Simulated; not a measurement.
Isomers of C$_{2}$H$_{5}$NOSi, relaxed with PBE0-D4/def2-TZVP; electronic energies, one conformer each and not always the lowest. Functionals use def2-TZVPP; CBS adds triple-zeta CCSD(T) − MP2 to the MP2 limit of def2-TZVPP and def2-QZVPP.

Q: Order them by energy at frozen-core CCSD(T)/CBS, lowest first. (Estimate.)
A. `CO[SiH2]C#N`
B. `NC1=C[SiH2]O1`
C. `OC1N=C1[SiH3]`
D. `[SiH3]C1=NCO1`
E. `C1=NCO[SiH2]1`
F. `CO[SiH]1C=N1`
G. `OC1=NC[SiH2]1`
H. `O=C/N=C\[SiH3]`

A: A (0.0 kcal/mol), E (10.6 kcal/mol), B (16.1 kcal/mol), F (32.3 kcal/mol), G (42.0 kcal/mol), H (46.2 kcal/mol), D (60.7 kcal/mol), C (67.2 kcal/mol).

Q: How do MP2/CBS(def2), PBE-D4, B3LYP, ωB97M-V place them (kcal/mol, against `CO[SiH2]C#N`)? (Best estimate.)

A: Computed: 
```json
{"isomer": "`OC1N=C1[SiH3]`", "MP2/CBS(def2)": "68.4", "PBE-D4": "56.6", "B3LYP": "66.5", "ωB97M-V": "65.1"}
{"isomer": "`OC1=NC[SiH2]1`", "MP2/CBS(def2)": "43.2", "PBE-D4": "29.8", "B3LYP": "41.8", "ωB97M-V": "39.1"}
{"isomer": "`C1=NCO[SiH2]1`", "MP2/CBS(def2)": "12.5", "PBE-D4": "3.5", "B3LYP": "11.2", "ωB97M-V": "9.1"}
{"isomer": "`[SiH3]C1=NCO1`", "MP2/CBS(def2)": "63.1", "PBE-D4": "48.8", "B3LYP": "59.7", "ωB97M-V": "58.0"}
{"isomer": "`O=C/N=C\\[SiH3]`", "MP2/CBS(def2)": "50.2", "PBE-D4": "34.0", "B3LYP": "41.7", "ωB97M-V": "43.6"}
{"isomer": "`CO[SiH]1C=N1`", "MP2/CBS(def2)": "33.2", "PBE-D4": "26.0", "B3LYP": "32.1", "ωB97M-V": "30.1"}
{"isomer": "`NC1=C[SiH2]O1`", "MP2/CBS(def2)": "15.1", "PBE-D4": "6.1", "B3LYP": "15.7", "ωB97M-V": "12.4"}
```

B3LYP here is the variant with VWN-RPA as its local correlation; programs differ in this.

Wall-clock times of runs on species here (10 atoms): PBE-D4/def2-TZVPP single point (8 runs), 1.4 to 3.5 s each; B97M-V/def2-TZVPP single point (4 runs), 3.1 to 12 s each; PBE0-D4/def2-TZVP relaxation (8 runs), 15 to 45 s each; PBE0-D4/def2-TZVP vibrational analysis (4 runs), 70 s to 3.2 min each. They ran on 4 threads of various AMD EPYC and Arm Neoverse processors (where recorded). Some hosts were shared with other jobs. The program was a development build.
